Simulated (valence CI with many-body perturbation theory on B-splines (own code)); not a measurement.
# Db⁹⁹⁺ in three bases

Computed by relativistic CI+MBPT: four valence electrons over a frozen Dirac-Fock core [He], radial functions for each j: 9 s, 9 p, 8 d, 6 f, 3 g, 1 h, with the one-electron correlation potential Σ1, the two-electron term Σ2, the three-electron term Σ3, Breit, model QED; selected CI, second order for the rest (own B-spline code, finite nucleus).

No measured spectrum was set against this ion. As an estimate, large intervals hold to a few tenths of a per cent, small ones and those within an open d or f shell to about a per cent.

The reference run has the lowest level (2s^2 2p1/2^2) J=0 and an ionisation energy of 43777.8 eV. Its largest variational space holds 20000 state functions.

Levels are named by their leading jj configuration (3d3/2^4 stands for four electrons in 3d with j = 3/2), which in mixed levels can hold well under half, so a name can repeat and another be missing. Letters in brackets count levels of one name in rising energy.

Changed runs:
A. basis 6 s, 6 p, 5 d, 3 f, 1 g
B. basis 5 s, 5 p, 4 d, 2 f

Excitation energies of the reference run in eV, and shifts in cm⁻¹:

| Level | Reference | A | B |
| --- | --- | --- | --- |
| (2s^2 2p1/2 2p3/2) J=1 | 7859 | +1134 | +1018 |
| (2s^2 2p1/2 2p3/2) J=2 | 7872 | +1443 | +1628 |
| (2s 2p1/2^2 2p3/2) J=2 | 8401 | +870 | +51 |
| (2s 2p1/2^2 2p3/2) J=1 | 8549 | +856 | +276 |
| (2s^2 2p3/2^2) J=2 | 15822 | +1881 | +1693 |
| (2s^2 2p3/2^2) J=0 | 15931 | +1646 | +1567 |
| (2s 2p1/2 2p3/2^2) J=2 [a] | 16233 | +1414 | +340 |
| (2s 2p1/2 2p3/2^2) J=3 | 16274 | +2285 | +1683 |
| (2s 2p1/2 2p3/2^2) J=0 | 16409 | +1073 | +228 |
| (2s 2p1/2 2p3/2^2) J=2 [b] | 16444 | +2029 | +1657 |
| (2s 2p1/2 2p3/2^2) J=1 [a] | 16444 | +1913 | +1251 |
| (2s 2p1/2 2p3/2^2) J=1 [b] | 16452 | +1836 | +1167 |
| Ionisation energy (eV) | 43777.8 | +0.19 | +0.12 |

Time and hardware: 3 timed runs behind this needed 7.4 to 27 s of wall time each, on one thread of Arm Neoverse N1. The hosts were shared, so the times are rough.
